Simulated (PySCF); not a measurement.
Isomers of C7H9FO.

All values: PBE0/pcSseg-1 (PySCF) at GFN2-xTB geometries, gas phase, one conformer each.

**Question.** Rank by the highest Hirshfeld charge on any atom, lowest value first.
A. `[CH2:1]=[CH:2]/[C:3]([CH3:4])=[C:5](/[CH3:6])[C:7](=[O:8])[F:9]` with C1–C2–C3–C4 -1°, C3–C5–C7–O8 0°
B. `[CH:1]#[C:2]/[C:3]([CH2:4][OH:5])=[C:6](\[CH3:7])[CH2:8][F:9]` with C2–C3–C4–O5 91°, C3–C4–O5–H 64°, C3–C6–C8–F9 56°
C. `[CH3:1][C:2]#[C:3][C@:4]1([F:5])[CH2:6][CH2:7][O:8][CH2:9]1` with C3–C4–C6–C7 -138°, C4–C6–C7–O8 34°, C6–C7–O8–C9 -41°, C7–O8–C9–C4 31°
D. `[CH2:1]=[C:2]1[C:3](=[CH2:4])[C@H:5]([F:6])[C@@H:7]1[O:8][CH3:9]` with C5–C7–O8–C9 78°
E. `[CH:1]#[C:2]/[C:3](=[CH:4]/[F:5])[CH2:6][O:7][CH2:8][CH3:9]` with C2–C3–C6–O7 -60°, C3–C6–O7–C8 166°, C6–O7–C8–C9 70°
F. `[CH2:1]=[CH:2][C@@:3]1([CH3:4])[CH2:5][C@H:6]1[C:7](=[O:8])[F:9]` with C1–C2–C3–C4 2°, C5–C6–C7–O8 22°

**Answer.** D (+0.055 e), E (+0.093 e), C (+0.110 e), B (+0.138 e), A (+0.224 e), F (+0.236 e).

**Question.** Rank by the lowest Hirshfeld charge on any atom, highest value first.
A. `[CH2:1]=[CH:2]/[C:3](=[CH:4]\[CH2:5][CH3:6])[C:7](=[O:8])[F:9]` with C1–C2–C3–C4 179°, C3–C4–C5–C6 -117°, C2–C3–C7–O8 1°
B. `[CH:1]#[C:2]/[C:3]([CH2:4][OH:5])=[C:6](\[CH3:7])[CH2:8][F:9]` with C2–C3–C4–O5 91°, C3–C4–O5–H 64°, C3–C6–C8–F9 56°
C. `[CH:1]#[C:2][C@@H:3]1[CH2:4][CH2:5][O:6][C@H:7]1[CH2:8][F:9]` with O6–C7–C8–F9 77°, C2–C3–C4–C5 -85°, C3–C4–C5–O6 -36°, C4–C5–O6–C7 25°, C5–O6–C7–C8 -125°
D. `[CH2:1]=[CH:2]/[C:3]([CH3:4])=[C:5](/[CH3:6])[C:7](=[O:8])[F:9]` with C1–C2–C3–C4 -1°, C3–C5–C7–O8 0°
E. `[CH2:1]=[C:2]1[C:3](=[CH2:4])[C@H:5]([F:6])[C@@H:7]1[O:8][CH3:9]` with C5–C7–O8–C9 78°

**Answer.** E (-0.141 e), C (-0.152 e), A (-0.205 e), D (-0.216 e), B (-0.237 e).

**Question.** Rank by the lowest IAO charge on any atom, lowest value first.
A. `[CH:1]#[C:2]/[C:3](=[CH:4]/[F:5])[CH2:6][O:7][CH2:8][CH3:9]` with C2–C3–C6–O7 -60°, C3–C6–O7–C8 166°, C6–O7–C8–C9 70°
B. `[CH:1]#[C:2]/[C:3]([CH2:4][OH:5])=[C:6](\[CH3:7])[CH2:8][F:9]` with C2–C3–C4–O5 91°, C3–C4–O5–H 64°, C3–C6–C8–F9 56°
C. `[CH:1]#[C:2][C@@H:3]1[CH2:4][CH2:5][O:6][C@H:7]1[CH2:8][F:9]` with O6–C7–C8–F9 77°, C2–C3–C4–C5 -85°, C3–C4–C5–O6 -36°, C4–C5–O6–C7 25°, C5–O6–C7–C8 -125°
D. `[CH2:1]=[C:2]1[C:3](=[CH2:4])[C@H:5]([F:6])[C@@H:7]1[O:8][CH3:9]` with C5–C7–O8–C9 78°
E. `O=C1C[C@@H]2C[C@H](F)[C@H]1C2`

**Answer.** B (-0.544 e), A (-0.442 e), C (-0.408 e), E (-0.390 e), D (-0.373 e).

All values together:

```csv
SMILES,μ (D),HOMO (eV),LUMO (eV),lowest IAO charge (e),highest IAO charge (e),lowest Hirshfeld charge (e),highest Hirshfeld charge (e)
C=C/C(C)=C(/C)C(=O)F,4.22,-7.21,-2.31,-0.433 (C),+0.586 (C),-0.216 (O),+0.224 (C)
C=C/C(=C\CC)C(=O)F,4.18,-7.22,-1.91,-0.412 (C),+0.599 (C),-0.205 (O),+0.232 (C)
C#C/C(=C/F)COCC,1.13,-7.02,-0.73,-0.442 (C),+0.204 (H),-0.143 (O),+0.093 (H)
O=C1C[C@@H]2C[C@H](F)[C@H]1C2,4.41,-7.06,-0.52,-0.390 (O),+0.393 (C),-0.236 (O),+0.163 (C)
C#C/C(CO)=C(\C)CF,3.31,-6.98,-1.16,-0.544 (O),+0.351 (H),-0.237 (O),+0.138 (H)
CC#C[C@]1(F)CCOC1,1.92,-7.26,0.65,-0.438 (C),+0.282 (C),-0.153 (O),+0.110 (C)
CC1=C[C@@]12COC[C@@H]2F,2.35,-6.86,0.16,-0.438 (C),+0.176 (H),-0.159 (O),+0.074 (H)
C=C1C(=C)[C@H](F)[C@@H]1OC,1.85,-7.04,-1.58,-0.373 (O),+0.164 (H),-0.141 (O),+0.055 (H)
O=C1C[C@@H]2C[C@@H](F)[C@H]1C2,2.92,-7.22,-0.72,-0.396 (O),+0.385 (C),-0.239 (O),+0.169 (C)
C=C/C=C(\CC)C(=O)F,4.29,-7.40,-2.35,-0.412 (C),+0.591 (C),-0.224 (O),+0.223 (C)
C=C[C@@]1(C)C[C@H]1C(=O)F,3.69,-7.49,-0.68,-0.418 (C),+0.612 (C),-0.220 (O),+0.236 (C)
C#C[C@@H]1CCO[C@H]1CF,1.07,-7.36,1.01,-0.408 (O),+0.201 (H),-0.152 (O),+0.090 (H)
```

Conformers: `[CH2:1]=[CH:2]/[C:3]([CH3:4])=[C:5](/[CH3:6])[C:7](=[O:8])[F:9]` with C1–C2–C3–C4 -1°, C3–C5–C7–O8 0°; `[CH2:1]=[CH:2]/[C:3](=[CH:4]\[CH2:5][CH3:6])[C:7](=[O:8])[F:9]` with C1–C2–C3–C4 179°, C3–C4–C5–C6 -117°, C2–C3–C7–O8 1°; `[CH:1]#[C:2]/[C:3](=[CH:4]/[F:5])[CH2:6][O:7][CH2:8][CH3:9]` with C2–C3–C6–O7 -60°, C3–C6–O7–C8 166°, C6–O7–C8–C9 70°; `[CH:1]#[C:2]/[C:3]([CH2:4][OH:5])=[C:6](\[CH3:7])[CH2:8][F:9]` with C2–C3–C4–O5 91°, C3–C4–O5–H 64°, C3–C6–C8–F9 56°; `[CH3:1][C:2]#[C:3][C@:4]1([F:5])[CH2:6][CH2:7][O:8][CH2:9]1` with C3–C4–C6–C7 -138°, C4–C6–C7–O8 34°, C6–C7–O8–C9 -41°, C7–O8–C9–C4 31°; `[CH3:1][C:2]1=[CH:3][C@@:4]12[CH2:5][O:6][CH2:7][C@@H:8]2[F:9]` with C2–C3–C4–C5 -108°, C3–C4–C5–O6 -173°, C4–C5–O6–C7 37°, C5–O6–C7–C8 -35°; `[CH2:1]=[C:2]1[C:3](=[CH2:4])[C@H:5]([F:6])[C@@H:7]1[O:8][CH3:9]` with C5–C7–O8–C9 78°; `[CH2:1]=[CH:2]/[CH:3]=[C:4](\[CH2:5][CH3:6])[C:7](=[O:8])[F:9]` with C1–C2–C3–C4 -178°, C3–C4–C5–C6 85°, C3–C4–C7–O8 180°; `[CH2:1]=[CH:2][C@@:3]1([CH3:4])[CH2:5][C@H:6]1[C:7](=[O:8])[F:9]` with C1–C2–C3–C4 2°, C5–C6–C7–O8 22°; `[CH:1]#[C:2][C@@H:3]1[CH2:4][CH2:5][O:6][C@H:7]1[CH2:8][F:9]` with O6–C7–C8–F9 77°, C2–C3–C4–C5 -85°, C3–C4–C5–O6 -36°, C4–C5–O6–C7 25°, C5–O6–C7–C8 -125°.

Time and hardware: 12 timed runs behind this (PBE0/pcSseg-1 NMR shielding; inputs of 18 atoms) needed 25 s to 2.4 min of wall time each (median 38 s), on one thread of various Arm Neoverse and Intel Xeon processors (where recorded). Some hosts were shared with other jobs, which can slow a run.
